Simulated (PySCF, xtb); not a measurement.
C₂H₅InO, SMILES [InH]([CH]=C)[OH]. The values are those of a single conformer.

Harmonic wavenumbers (cm⁻¹) from GFN2-xTB (xtb) at its own minimum, in rising order: 72, 96, 204, 236, 312, 363, 403, 434, 469, 576, 906, 945, 1000, 1172, 1384, 1503, 1645, 2986, 3019, 3038, 3659.

Q: What does PBE-D3(BJ)/def2-SVP in PySCF 2.14.0 give at its own minimum? (An estimate is asked for; the answer gives what the named calculation found.)

A: 50, 101, 251, 285, 388, 440, 472, 482, 565, 769, 940, 949, 1005, 1196, 1361, 1599, 1765, 3029, 3075, 3115, 3711. Paired by order, the mean absolute difference is 58 cm⁻¹ and the zero-point energies are 34.9 and 36.5 kcal/mol.
